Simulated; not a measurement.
Calculated with an electronic-structure code (gas phase, PBE0-D4/def2-TZVP geometries, no zero-point term in ΔE). CBS: MP2 limit from def2 TZ/QZ plus the TZ coupled-cluster correction, frozen cores. DFT in def2-TZVPP. B3LYP here is the variant with VWN-RPA as its local correlation; programs differ in this. Each species was taken in one conformer, which may not be the lowest.

`C[SiH](O)O[SiH3]` + `NC(O)(F)F` → `NC(F)(F)O[SiH3]` + `C[SiH](O)O`  (ligand exchange at the Si–O bond)

```
             level  ΔE (kcal/mol)  difference from CCSD(T)/CBS
            PBE-D4            4.2                         -0.6
         r2SCAN-D4            4.6                         -0.2
           PBE0-D4            5.0                          0.2
          B3LYP-D4            4.9                          0.1
           ωB97X-V            4.5                         -0.3
           ωB97M-V            4.4                         -0.4
            B2PLYP            4.6                         -0.2
               PBE            4.0                         -0.8
            r2SCAN            4.5                         -0.3
              PBE0            4.7                         -0.1
             B3LYP            4.5                         -0.3
     HF/def2-TZVPP            6.5                          1.7
    MP2/def2-TZVPP            4.7                         -0.1
SCS-MP2/def2-TZVPP            5.0                          0.2
   CCSD/def2-TZVPP            5.2                          0.4
CCSD(T)/def2-TZVPP            4.9                          0.1
     HF/def2-QZVPP            6.6                          1.8
    MP2/def2-QZVPP            4.6                         -0.2
SCS-MP2/def2-QZVPP            4.9                          0.1
      HF/CBS(def2)            6.6                          1.8
     MP2/CBS(def2)            4.5                         -0.3
    CCSD/CBS(def2)            5.1                          0.3
       CCSD(T)/CBS            4.8                            0
```

Largest T1 diagnostic among the species: 0.012.

In def2-TZVPP, CCSD(T) changes the Hartree–Fock value by −1.5 kcal/mol (the triples alone add −0.3 kcal/mol) and MP2 changes it by −1.8 kcal/mol. From PBE to PBE0 (25 % exact exchange), in def2-TZVPP and without D4, ΔE moves by +0.8 kcal/mol.

CCSD(T)/CBS has its own doubt, a few kJ/mol and more with outer-core shells, so smaller differences from it don't rank the levels.

Wall times of runs on species here (8 to 13 atoms): PBE-D4/def2-TZVPP single point (4 runs), 1.1 to 2.7 s each on 2 to 4 threads, plus one NVIDIA H100 GPU for one of the runs; B3LYP-D4/def2-TZVPP single point (4 runs), 2 to 4.1 s each on 2 to 4 threads, plus one NVIDIA H100 GPU for one of the runs; MP2/def2-QZVPP single point (4 runs), 5.5 to 20 s each on 2 to 4 threads, plus one NVIDIA H100 GPU for one of the runs; PBE0-D4/def2-TZVP vibrational analysis (2 runs), 1.8 to 1.9 min each on 2 threads. They ran on various AMD EPYC and Arm Neoverse processors (where recorded). Some hosts and some GPUs were shared, so the times are rough. The program was a development build.
